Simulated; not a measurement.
Reactions of ClF₂H₂NSn (`[NH2][Sn]([F])([F])[Cl]`).

Gas-phase electronic energies from the program, PBE0-D4/def2-TZVP geometries. CBS: MP2 limit from def2 TZ/QZ plus the TZ coupled-cluster correction, frozen cores. This one scheme is used for every species, atoms too. Functionals use def2-TZVPP. No spin–orbit coupling; open shells (•) take unrestricted orbitals. Spin–orbit coupling would lower the free atoms: a little for F. Elements past krypton have def2 core potentials. For I, Sn outer-core shells are correlated without core-valence functions, so the limit isn't a true one: a few kJ/mol of doubt a bond, and 10 to 20 or more in all where bonds break to atoms. One conformer a species, not always the lowest.

```tsv
reaction	MP2/CBS(def2) (kJ/mol)	HF/CBS(def2) (kJ/mol)	revPBE-D4 (kJ/mol)	CCSD(T)/def2-SVP (kJ/mol)
`[NH2][Sn]([F])([F])[Cl]` + CH₄ → `[CH3][Sn]([F])([F])[Cl]` + NH₃	-1	7	1	9
`[NH2][Sn]([F])([F])[Cl]` + NH₃ → `[NH2][Sn]([NH2])([F])[F]` + HCl	73	83	73	71
`[NH2][Sn]([F])([F])[Cl]` → F₂ + `[NH2][Sn][Cl]`	641	655	542	577
`[NH2][Sn]([F])([F])[Cl]` + CH₃OH → `C[O][Sn]([NH2])([F])[F]` + HCl	59	72	60	55
`[NH2][Sn]([F])([F])[Cl]` + H–F → `[NH2][Sn]([F])([F])[F]` + HCl	45	33	36	30
`[NH2][Sn]([F])([F])[Cl]` + `C#C` → `C#[C][Sn]([F])([F])[Cl]` + NH₃	-7	-7	-2	-7
`[NH2][Sn]([F])([F])[Cl]` → F• + `[NH2][Sn]([F])[Cl]`•	516	323	433	436
`[NH2][Sn]([F])([F])[Cl]` + HCl → `[F][Sn]([F])([Cl])[Cl]` + NH₃	-68	-78	-68	-67
`[NH2][Sn]([F])([F])[Cl]` + HI → `[F][Sn]([F])([Cl])[I]` + NH₃	-108	-100	-98	-91
`[NH2][Sn]([F])([F])[Cl]` + CH₄ → `[CH3][Sn]([NH2])([F])[F]` + HCl	82	102	83	89
```

Q: Give the CCSD(T)/CBS values in the same order. (An estimate is asked.)

A: Computed: 0, 72, 616, 57, 39, -6, 482, -67, -100, 82 kJ/mol.

Largest T1 diagnostic: 0.017, for `[NH2][Sn]([F])[Cl]`•.

Wall-clock times of runs on species here (2 to 11 atoms): revPBE-D4/def2-TZVPP single point (19 runs), 0.15 to 6 s each on 2 to 4 threads; PBE0-D4/def2-TZVP vibrational analysis (18 runs), 1.2 s to 2.2 min each on 2 to 4 threads, plus one NVIDIA H100 GPU for 2 of the runs. They ran on various AMD EPYC, Arm Neoverse and Intel Xeon processors (where recorded). Some hosts and some GPUs were shared, so the times are rough. The program was a development build.
